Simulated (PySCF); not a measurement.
Lowest triplet excitation (TDA) (eV) of eight silicon and germanium compounds: TDDFT-PBE beside TDDFT-M06-2X, computed with PySCF for isolated molecules in the bases named; differences from unrounded values. The eight are the first of their class met in an unordered collection, after screening for sound electronic states; none was chosen by its value. Each molecule has one DFT geometry for both levels.

```tsv
molecule	basis	TDDFT-M06-2X	TDDFT-PBE	difference
C3H7ClSi, SMILES C[SiH2]/C=C/Cl	def2-SVPD	4.31	3.97	-0.34
CH₅BrGe, SMILES [Br][GeH2][CH3]	def2-SVPD	6.19	5.32	-0.87
C₂H₅FN₂Si, SMILES N[Si@@H]1C=N[C@@H]1F	def2-SVPD	3.27	3.06	-0.21
C4H7ClSi, SMILES C1[C@H](CC=1Cl)[SiH3]	def2-SVPD	4.37	4.02	-0.35
CH3F3OSi, SMILES O[Si](F)(F)CF	def2-SVPD	7.52	6.67	-0.86
C₂H₈O₂Si, SMILES CC[SiH](O)O	def2-SVPD	7.38	6.22	-1.16
C₄H₁₀Si, SMILES C(/C)=C\C[SiH3]	def2-SVPD	4.46	4.13	-0.33
C2H6ClFSi, SMILES C(C)[Si@H](Cl)F	def2-SVPD	7.71	6.82	-0.89
```

TDDFT-PBE lies below TDDFT-M06-2X in 8 and above it in 0 of the eight; the mean signed difference is -0.63 and the largest -1.16 eV.
